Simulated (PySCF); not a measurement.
## How the electrostatic solvation energy scales with the dielectric constant

System: ClGa (SMILES [Cl][Ga]), singlet, at a GFN2-xTB geometry (such geometries of metal compounds can be far from the true shape). Level: PySCF with PBE0/def2-SVPD. Sums are taken with unrounded values, so a last digit can differ.

IEF-PCM at a fixed geometry gives E(solvent) - E(gas) = -3.87 kcal/mol in 2-propanol (ε = 19.264). Other solvents: tetrahydrofuran (ε = 7.4257), chloroform (ε = 4.7113).

**Question.** Estimate the other solvents by scaling with f(ε) = (ε - 1)/(2ε + 1) (Onsager, for a dipole).

**Answer.** f = 0.4621 for 2-propanol; each estimate is -3.87 × f(ε)/0.4621.
| solvent | f(ε) | estimate (kcal/mol) | IEF-PCM run (kcal/mol) |
|---|---|---|---|
| tetrahydrofuran | 0.4054 | -3.39 | -3.36 |
| chloroform | 0.3561 | -2.98 | -2.92 |
The scaling leaves out higher multipoles, the cavity's shape and the solute's polarisation. Cavity and dispersion terms are in neither column.
